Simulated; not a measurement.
Reactions of C4H5NO2, SMILES `COC(=O)CC#N`.

Isolated molecules relaxed with PBE0-D4/def2-TZVP; ΔE leaves out vibrations. CCSD(T)/CBS is the MP2 limit (def2-TZVPP, def2-QZVPP) plus CCSD(T) − MP2 in def2-TZVPP, frozen cores. This one scheme is used for every species, atoms too. Open shells (•) are unrestricted, without spin–orbit coupling. Spin–orbit coupling would lower the free atoms: a little for C, O. Bonds to Se are less sure, by a few kJ/mol each and by 10 to 20 or more in all where they break to atoms, as the def2 sets lack core-valence functions. Scalar relativity is left out up to krypton. Each species was taken in one conformer, which may not be the lowest.

**Question.** Order these by ΔE at CCSD(T)/CBS, lowest first. (Estimate.)
A. `COC(=O)CC#N` + H₂ → `COC(C)=O` + `C#N`
B. `COC(=O)CC#N` + H₂O → `COC(=O)O` + acetonitrile
C. `COC(=O)CC#N` + CH₃OH → `N#CCCO` + `COC=O`
D. `COC(=O)CC#N` + H₂Se → `N#CC[SeH]` + `COC=O`
E. `COC(=O)CC#N` + CH₃OH → `COC(=O)CCO` + `C#N`
F. `COC(=O)CC#N` + `C[SiH](F)F` → `C[Si](F)(F)C#N` + `COC(C)=O`
G. `COC(=O)CC#N` → 4 C• + 5 H• + N• + 2 O•
H. `COC(=O)CC#N` + `OC(F)[SiH3]` → `N#COC(F)[SiH3]` + `COC(C)=O`

**Answer.** F (-15.9 kcal/mol), A (-11.6 kcal/mol), B (-6.9 kcal/mol), E (-2.9 kcal/mol), C (-0.4 kcal/mol), D (+7.1 kcal/mol), H (+16.7 kcal/mol), G (+1276.3 kcal/mol).

Largest T1 diagnostic: 0.015, for `COC=O`.

Wall times of runs on species here: PBE0-D4/def2-TZVP vibrational analysis (15 runs), 0.15 s to 2.5 min each. They ran on 2 to 4 threads of various AMD EPYC, Arm Neoverse and Intel Xeon processors (where recorded), plus one NVIDIA H100 GPU for one of the runs. Some shared hosts and GPUs; development build.
